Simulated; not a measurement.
Ideal-gas functions of `[TeH]C1=CCO1` at 400 K and 1 bar, from a frequency run at PBE0-D4/def2-TZVP.

Molar mass 183.66 g/mol, point group C1 (symmetry number 1), electronic degeneracy 1, moments of inertia 38.82, 391.223, 423.027 u Å². Harmonic wavenumbers (cm⁻¹, unscaled): 115, 182, 231, 327, 518, 688, 699, 935, 939, 968, 992, 1120, 1126, 1203, 1292, 1473, 1625, 2145, 3077, 3139, 3307.

Use S(trans) = R[1.5 ln M + 2.5 ln T − 1.1517]; rotational temperatures θ = 24.2544 K / I; S(rot) = R[ln(√π/σ · √(T³/θAθBθC)) + 1.5]; for each mode x = 1.438777 ν̃/T, S = R[x/(eˣ − 1) − ln(1 − e⁻ˣ)] and H = RT x/(eˣ − 1); 1 cm⁻¹ = 0.0119627 kJ/mol; R = 8.31446 J/(mol·K).

Question: By hand: the entropy, in J/(mol·K).

Answer: Translation 180.0. Rotation: θ = 0.6248, 0.062, 0.0573 K, giving 117.4. Vibration, mode by mode: 15.71, 11.98, 10.09, 7.43, 4.25, 2.62, 2.54, 1.30, 1.28, 1.18, 1.10, 0.76, 0.74, 0.59, 0.45, 0.26, 0.17, 0.03, 0.00, 0.00, 0.00, in all 62.5. Electronic 0.0. Sum 359.9 J/(mol·K).

Question: By hand: H − E and G − E in kJ/mol, counted from the electronic energy.

Answer: Zero-point energy ½ × 26101 × 0.0119627 = 156.1; thermal vibration 14.0; translation, rotation and pV give 4 RT = 13.3. H − E = 183.4 kJ/mol, and G − E = 183.4 − 400 × 359.9/1000 = 39.4 kJ/mol.

Vibration gives 17 % of the entropy, 15.7 J/(mol·K) of it from the mode under 150 cm⁻¹: soft modes count most, and the harmonic formula is weakest for them. The sum counts one conformer and one mirror image; others add a mixing term.

Wall-clock times of runs on this molecule (9 atoms): PBE0-D4/def2-TZVP relaxation, 31 s; PBE0-D4/def2-TZVP vibrational analysis, 1.8 min. They ran on 4 threads of Arm Neoverse V2. The hosts were shared, so the times are rough. The program was a development build.
